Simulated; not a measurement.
Abstraction of Cl: GeH(CH3)2Cl + SiHCl2 → GeH(CH3)2 + SiHCl3

Species: GeH(CH3)2Cl, singlet; SiHCl2 `Cl[SiH]Cl`, doublet; GeH(CH3)2, doublet; SiHCl3 (trichlorosilane) `Cl[SiH](Cl)Cl`, singlet. A radical takes Cl: the energy is the difference in strength between the Ge–Cl bond broken and the Si–Cl bond made.

Shapes, held fixed at every level: PBE0-D4/def2-TZVP. Programs: an electronic-structure code. The zero-point and thermal change to 298 K, harmonic and unscaled (PBE0-D4/def2-TZVP), is -0.1 kJ/mol.

| level | kind | ΔH(298 K) (kJ/mol) | less CCSD(T)/def2-TZVPP | core time (sum over the molecules) |
| --- | --- | --- | --- | --- |
| MP2/def2-SVP | perturbation theory | -31.2 | -5.0 | – |
| HF/def2-TZVPP | Hartree–Fock | -21.0 | +5.2 | – |
| SPW92/def2-TZVPP | LDA | -24.3 | +1.9 | 16 s |
| PBE-D4/def2-TZVPP | GGA | -22.4 | +3.8 | 29 s |
| r2SCAN-D4/def2-TZVPP | meta-GGA | -24.2 | +2.0 | 63 s |
| BHLYP-D4/def2-TZVPP | global hybrid | -26.0 | +0.2 | 43 s |
| B2PLYP/def2-TZVPP | double hybrid | -25.8 | +0.4 | 56 s |
| CCSD(T)/def2-TZVPP | coupled cluster or CI | -26.2 | 0.0 | 24 min |

The highest level, CCSD(T)/def2-TZVPP, gives ΔH(298 K) = -26.2 kJ/mol; the levels span -31.2 to -21.0. The column of differences is taken from that level and isn't an error. No measured value is set beside it here. Open shells run unrestricted. Relativity is left out for Ge. Outer-core shells of Ge are correlated in most correlated rows, in sets that cover them unevenly. Core time is wall time times threads, on shared x86 and Arm servers, and rough.

Run times: 32 timed runs behind this (inputs of 4 to 11 atoms) needed 0.6 s to 4.5 min of wall time each (median 4.4 s), on 2 to 4 threads of Arm Neoverse V1 or Arm Neoverse V2 (where recorded). For example: PBE-D4/def2-TZVPP single point (4 runs), 1.1 to 2.8 s each; CCSD(T)/def2-TZVPP single point (4 runs), 17 s to 4.5 min each. Each time covers all that its run computed. Some hosts were shared, so the times are rough. The program was a development build.
